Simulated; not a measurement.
A made-up structure of C₂H₃BN, doublet:

```xyz
7
angstrom
B -0.9937 0.8802 0.2154
C 0.0233 -0.1689 -0.0983
C 1.2122 -0.8480 -0.1209
N 0.2701 -1.4085 -0.7933
H -2.0978 0.7761 -0.2257
H -0.6666 1.7994 0.9047
H -0.0331 -2.0953 -1.4838
```

It is relaxed with PBE-D4/def2-SVP and then PBE0-D4/def2-TZVP. Atoms count as bonded within 1.22 times the sum of their covalent radii (H–H: 0.88 Å). The end point is not checked to be a true minimum.

**Question.** Does its bonding change? (A judgement: the text doesn't fix the answer.)

**Answer.** Computed: No: no bond forms or breaks.

Where it ends: The first stage lowers the energy by 0.42 eV in 6 steps. It ends as C₂H₃BN ([BH2][C]1[C][NH]1):
```
7
angstrom
B -1.0011 0.8654 0.2026
C 0.0121 -0.1860 -0.1276
C 1.2967 -0.8786 -0.1187
N 0.2509 -1.3359 -0.8070
H -2.1037 0.7861 -0.2526
H -0.6739 1.7614 0.9184
H -0.0668 -2.0773 -1.4172
```

Labels in which every atom is bracketed show which atoms are joined, not bond orders.

For scale, one of the runs: PBE0-D4/def2-TZVP relaxation, 142 basis functions, launched by `dft run in.yaml --threads 2 --pin off --events-out ev --progress --plain --max-ram 4352MiB`. The run took about 20 s on 2 CPU threads of an Arm Neoverse V2 (shared host).
